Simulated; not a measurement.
Reactions of C2H7BSe (`CBC[SeH]`).

Gas-phase electronic energies from the program, PBE0-D4/def2-TZVP geometries. CCSD(T)/CBS adds triple-zeta CCSD(T) − MP2 to the extrapolated MP2 energy (def2 sets, frozen cores). This one scheme is used for every species. Functionals use def2-TZVPP. B3LYP here is the variant with VWN-RPA as its local correlation; programs differ in this. For Ga, Ge, Se outer-core shells are correlated without core-valence functions, which leaves a few kJ/mol of doubt a bond. Scalar relativity is left out up to krypton. Each species was taken in one conformer, which may not be the lowest. Close contacts that the SMILES don't draw, and that count in the energies: Se···B 2.35 Å in `CBC[SeH]`; S···B 2.15 Å in `CBCS`.

```csv
reaction,CCSD(T)/CBS(def2) (kcal/mol)
`CBC[SeH]` + `[SiH3]N[SiH3]` → `CBN([SiH3])[SiH3]` + `C[SeH]`,?
`CBC[SeH]` + `C=N` → `C=NC[SeH]` + `BC`,21.4
`CBC[SeH]` + `N[SiH](O)F` → `CBO[SiH](N)F` + `C[SeH]`,-25.1
`CBC[SeH]` + `[CH3][GaH][CH3]` → `[CH3][Ga]([CH3])[SeH]` + `CBC`,-35.8
`CBC[SeH]` + `[SH][GeH3]` → `CB[S][GeH3]` + `C[SeH]`,-15.2
`CBC[SeH]` + `OPO` → `OP(O)[SeH]` + `CBC`,?
`CBC[SeH]` + `C=[Se]` → `CBC=[Se]` + `C[SeH]`,0.6
`CBC[SeH]` + `BN` → `CBBN` + `C[SeH]`,14.7
`CBC[SeH]` + H₂S → `CBCS` + H₂Se,3.7
`CBC[SeH]` + `O=CO[SiH3]` → `O=C([SeH])O[SiH3]` + `CBC`,?
```

Question: Fill in the missing values. (An estimate is asked.)

Answer: the program gave: `CBC[SeH]` + `[SiH3]N[SiH3]` → `CBN([SiH3])[SiH3]` + `C[SeH]`: -20.5 kcal/mol; `CBC[SeH]` + `OPO` → `OP(O)[SeH]` + `CBC`: -11.9 kcal/mol; `CBC[SeH]` + `O=CO[SiH3]` → `O=C([SeH])O[SiH3]` + `CBC`: +0.7 kcal/mol.

Largest T1 diagnostic: 0.018, for `CBC=[Se]`.

Wall times of runs on species here (3 to 15 atoms): PBE0-D4/def2-TZVPP single point (25 runs), 0.25 to 9.5 s each on 2 to 4 threads, plus one NVIDIA H100 GPU for 2 of the runs; PBE0-D4/def2-TZVP vibrational analysis (22 runs), 2.9 s to 3.7 min each on 2 to 4 threads, plus one NVIDIA H100 GPU for one of the runs. They ran on various AMD EPYC, Arm Neoverse and Intel Xeon processors (where recorded). Some hosts and some GPUs were shared, and the program was a development build.
